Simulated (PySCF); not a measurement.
**Frontier levels across methods**

C6H11Br.
Structure used (PBE0-D3(BJ)/def2-SVP), in Å, numbered top down from 1:
```
atom  x, y, z in Å
Br1    1.6554    1.2246    1.4413
C2     1.2393    0.6099   -0.3913
C3    -0.0009    1.3209   -0.9099
C4    -1.2793    0.8496   -0.2265
C5    -1.4230   -0.6676   -0.2990
C6    -0.1963   -1.3704    0.2748
C7     1.0834   -0.9026   -0.4087
H8     2.1286    0.9161   -0.9572
H9     0.1219    2.4107   -0.8201
H10   -0.0596    1.0975   -1.9918
H11   -1.2573    1.1676    0.8297
H12   -2.1499    1.3445   -0.6851
H13   -2.3324   -0.9913    0.2320
H14   -1.5562   -0.9707   -1.3539
H15   -0.1217   -1.1585    1.3549
H16   -0.2926   -2.4631    0.1754
H17    1.9704   -1.3798    0.0342
H18    1.0612   -1.2023   -1.4734
```

Basis pcSseg-1 throughout (PySCF), one geometry. Geometry: PBE0-D3(BJ)/def2-SVP, one conformer, isolated molecule. The calculation is non-relativistic, for bromine too.

How do the orbital energies, the gap and the dipole change with the method?

```
   method                    kind  HOMO (eV)  LUMO (eV)  gap (eV)  μ (D)  SCF cycles
      PBE                     GGA      -6.32      -0.82      5.50   2.06          13
      KT2                     GGA      -6.42      -0.90      5.52   2.09          12
      LDA                     LDA      -6.44      -1.03      5.42   2.09          13
    B97-2           global hybrid      -7.39       0.14      7.53   2.20          12
     PBE0           global hybrid      -7.64       0.21      7.86   2.20          12
 mPW1PW91           global hybrid      -7.67       0.19      7.87   2.21          12
CAM-B3LYP  range-separated hybrid      -8.95       1.40     10.35   2.12          11
  wB97X-D  range-separated hybrid      -9.53       2.01     11.54   2.23          12
  LC-wPBE  range-separated hybrid     -10.41       2.57     12.98   2.23          12
       HF            Hartree–Fock     -10.60       4.02     14.61   2.46          10
```

The HOMO spans 4.27 eV, from PBE down to HF, and the gap runs from 5.42 eV (LDA) to 14.61 eV (HF). Over the methods PBE (0 %), KT2 (0 %), LDA (0 %), B97-2 (21 %), PBE0 (25 %), mPW1PW91 (25 %), HF (100 %), a straight line through the gap against the share of exact exchange rises by 0.91 eV for each 10 % (correlation coefficient 1.000). The dipole ranges from 2.06 D (PBE) to 2.46 D (HF). This basis has no diffuse functions.

The vertical ΔSCF ionisation energy at wB97X-D/def2-SVPD is 9.91 eV; −ε(HOMO) comes closest to it with wB97X-D (9.53 eV).

Timing: 11 timed runs behind this (inputs of 18 atoms) needed 24 s to 2.6 min of wall time each (median 46 s), on one thread (processor not recorded). Among them: HF/pcSseg-1 NMR shielding, 24 s; wB97X-D/pcSseg-1 NMR shielding, 34 s; LDA/pcSseg-1 NMR shielding, 38 s; PBE/pcSseg-1 NMR shielding, 50 s; mPW1PW91/pcSseg-1 NMR shielding, 57 s; TDDFT wB97X-D/def2-SVPD, 2.6 min. This isn't a like-for-like benchmark.
